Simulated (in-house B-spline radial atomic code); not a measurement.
## U LXXXVIII (U87+): [He] 2s2 2p1

Computed with an all-electron radial atomic-structure program (B-spline basis): Dirac-Hartree-Fock, average of configuration, Fermi nucleus of rms radius 5.8571 fm.

Effective charges: Z_r = [3n² - l(l+1)]/(2<r>) from the radius, Z_e = n√(-2ε) from the energy, and Slater's rules. Values are occupation-weighted means over j. An effective charge above Z reflects the relativistic contraction of the inner shells.

```csv
shell,electrons,ε (eV),<r> (bohr),Z_r,Z_e,Slater
1s,2,-128250,0.0136,110.26,97.09,91.70
2s,2,-32038,0.05473,109.64,97.05,89.60
2p,1,-28960,0.05028,99.45,92.27,89.60
```

The least bound orbital is 2p3/2 at -27580 eV, while the most diffuse is 2s1/2 (<r> = 0.05473 bohr against 0.0534 bohr): energy order and size order differ.

Spin-orbit splittings of the orbital energies (j = l + 1/2 above j = l - 1/2 when positive): 2p 4141 eV.

For the 1s electron the small component carries 12.8 % of the norm, the zero-frequency Breit interaction raises the level by 382.6 eV, self-energy by 351.6 eV, and vacuum polarisation lowers it by 87.63 eV.

The density falls to 0.001 bohr⁻³ at 0.2337 bohr; Σ<r²> = 0.010848 bohr² gives, by the non-relativistic formula and without the paramagnetism of open shells, a Langevin diamagnetic susceptibility of -0.008591×10⁻⁶ cm³/mol.

Timing: a run of the calculation behind this took 0.37 s (wall time) on one thread (processor not recorded).
